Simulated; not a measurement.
Exchange energies: the exact (Fock) value of the Kohn-Sham orbitals and density-functional approximations, as 100 (|E| - |E exact|)/|E exact|, negative where the magnitude is too small. Species: Ag [Kr] 4d10 5s1; Pb3+ [Xe] 4f14 5d10 6s1. Calculated with a radial shooting solver on a logarithmic mesh with Libxc functionals: non-relativistic Kohn-Sham, exchange-only B88, spin-polarised, spherical densities, point nucleus. Every spin shell is full or empty, so the densities are truly spherical. Functionals are evaluated on that one density, not self-consistently.

functional,Ag,Pb3+
exact (hartree),-143.821,-358.388
LDA,-4.92,-3.78
B88,+0.08,+0.05
PBEsol,-2.26,-1.79
revPBE,-0.23,-0.27
PW91,+0.05,+0.03
PW86,-0.11,-0.41
WC,-0.83,-0.63
G96,+0.39,+0.45
EV93,-0.21,-0.53
APBE,+0.38,+0.23
TPSS,-0.21,-0.44
revTPSS,-0.86,-0.91
SCAN,+0.22,+0.04
r2SCAN,-0.05,-0.19
MS2,-0.52,-0.68

Run times: of two timed runs behind this, the shorter took 0.23 s of wall time and the longer 0.29 s, on one thread (processor not recorded).
